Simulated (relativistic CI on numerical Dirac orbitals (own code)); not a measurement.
**Ts⁴¹⁺: q coefficients and field-shift factors**

Method of calculation: Dirac-Coulomb-Breit CI, orbitals from a KLI potential per configuration, derivatives by finite differences, unscaled Slater integrals, QED left out (own radial code, finite nucleus).

Configuration list (outside the closed core [Kr] 4d10 4f14): 5s2.5p6.5d8, 5s2.5p6.5d7.5f, 5s2.5p5.5d9, 5s2.5p4.5d10, 5s2.5p6.5d7.6s, 5s.5p6.5d9, 5s2.5p6.5d6.6s2, 5s2.5p6.5d7.6p. Levels of other configurations are missing.

With x = (α/α₀)² − 1 an excitation energy changes as ω = ω₀ + qx; K = 2q/ω₀ is the relative enhancement. Terms are leading LS components, so labels can repeat. The field-shift factor is F = δν/δ⟨r²⟩ for the transition from the lowest level.

Lowest level 5s2.5p6.5d8 3F_4.

| Level | ω₀ (cm⁻¹) | q (cm⁻¹) | K | F (GHz/fm²) |
| --- | --- | --- | --- | --- |
| 5s2.5p6.5d8 1D_2 | 22793 | -861.8 | -0.0756 | 7.59 |
| 5s2.5p6.5d8 1S_0 | 79990 | 2368 | 0.0592 | 17.4 |
| 5s2.5p6.5d8 3F_3 | 391181 | 405100 | 2.07 | 247 |
| 5s2.5p6.5d8 3P_2 | 418099 | 406000 | 1.94 | 253 |
| 5s2.5p6.5d8 3P_1 | 429920 | 406100 | 1.89 | 260 |
| 5s2.5p6.5d8 1G_4 | 435685 | 403200 | 1.85 | 256 |
| 5s2.5p6.5d8 3F_2 | 804355 | 811700 | 2.02 | 496 |
| 5s2.5p6.5d8 3P_0 | 872929 | 813500 | 1.86 | 504 |
| 5s2.5p6.5d7.5f 3G°_4 | 1786521 | -3819 | -0.00428 | 466 |
| 5s2.5p6.5d7.5f 3F°_3 | 1797247 | 31000 | 0.0345 | 485 |
| 5s2.5p6.5d7.5f 5G°_5 | 1797927 | -989.9 | -0.0011 | 471 |
| 5s2.5p6.5d7.5f 3P°_2 | 1803296 | 1902 | 0.00211 | 474 |
| 5s2.5p6.5d7.5f 3F°_2 | 1811958 | 10330 | 0.0114 | 478 |

At this charge energies of transitions that change n are usually good to better than 1 %, and those within a shell (Δn = 0) to a few per cent.
